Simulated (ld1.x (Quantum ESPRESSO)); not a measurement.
## PW91 PAW dataset for aluminium (Al), scalar-relativistic all-electron reference.

```json
{
 "Element": "aluminium (Al)",
 "Generator": "ld1.x (Quantum ESPRESSO) 7.5",
 "Type": "PAW",
 "Functional": "PW91",
 "Relativity": "scalar-relativistic",
 "Frozen core": "[He]",
 "Valence charge": "11",
 "Reference configuration": "2s2 2p6 3s2 3p1",
 "Partial waves": "2s (bound): rcut 0.90, rcutus 1.20 bohr; 3s (bound): rcut 0.90, rcutus 1.20 bohr; 2p (bound): rcut 0.90, rcutus 1.15 bohr; 3p (bound): rcut 0.90, rcutus 1.15 bohr; 3d channel at 6.62 Ry: rcut 0.75, rcutus 0.90 bohr",
 "Local potential": "all-electron potential smoothed inside 1.05 bohr (lloc = -1)",
 "Core correction": "Bessel-smoothed model core inside 0.90 bohr",
 "Augmentation charge": "BESSEL, radius 0.85 bohr"
}
```

Results:

```json
{"Configuration tests": "test run stopped at test 1 of 7 (negative rho)", "Lowest eigenvalue of the overlap operator": "-0.34 (s channel); it is negative, so in a basis up to 400 Ry S is not positive definite and the file is unfit for use"}
```

The ghost test of this file was not conclusive. Its overlap operator is not positive definite in a basis up to 400 Ry (lowest eigenvalue s -0.34), so the file is unfit for use: the generalised eigenproblem breaks down once the basis is large enough, and its test numbers describe a broken file.

Generation and tests took about 0.65 s on one core of a shared server CPU.
